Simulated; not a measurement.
Reaction (ligand exchange at a B–C bond): `BCCBO` + `BO` → `BOB` + `CCBO`

Isolated molecules relaxed with PBE0-D4/def2-TZVP; ΔE leaves out vibrations. CBS: MP2 limit from def2 TZ/QZ plus the TZ coupled-cluster correction, frozen cores. This one scheme is used for every species. One conformer a species, not always the lowest.

```tsv
species	MP2/def2-QZVPP energy (Eh)
`BCCBO`	-205.58930
`BO`	-101.75483
`BOB`	-127.14849
`CCBO`	-180.23881
```

Question: Work out ΔE.

Answer: ΔE = (-127.14849) + (-180.23881) − (-205.58930) − (-101.75483) = -0.04317 Eh = -113.3 kJ/mol. CCSD(T)/CBS gives -111.5 kJ/mol.

Largest T1 diagnostic among the species: 0.014.

In def2-TZVPP, CCSD(T) changes the Hartree–Fock value by +17.5 kJ/mol (the triples alone add +1.7 kJ/mol) and MP2 changes it by +16.2 kJ/mol. From PBE to PBE0 (25 % exact exchange), in def2-TZVPP and without D4, ΔE moves by −4.4 kJ/mol.

Wall times of runs on species here: CCSD(T)/def2-TZVPP single point (4 runs), 2.5 s to 2.9 min each. They ran on 2 to 4 threads of Arm Neoverse V2 or Intel Xeon Platinum 8259CL (where recorded). Some shared hosts; development build.
